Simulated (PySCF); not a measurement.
Vertical excitations of a molecule C₃H₅GeNO from PySCF with TDDFT-PBE/def2-SVPD, as energy in eV (oscillator strength): 3.90 (0.025), 4.08 (0.002), 5.08 (0.003), 5.36 (0.001), 5.40 (0.002), 5.69 (0.013), 5.95 (0.046), 6.11 (0.024), 6.22 (0.006), 6.24 (0.014). Lowest triplet (TDA): 3.60 eV. Geometry optimised at PBE0-D3(BJ)/def2-SVP. One conformer was computed; it need not be the lowest.

### Question
Identify the compound among the candidates.
(A) N#C/C=C\[O][GeH3]
(B) [OH][Ge@@H]1[CH]=CC=[N]1
(C) C=[CH][Ge@@H]1[N]=C[O]1
(D) O=C[C]1=N[CH2][GeH2]1

### Answer
C, C=[CH][Ge@@H]1[N]=C[O]1
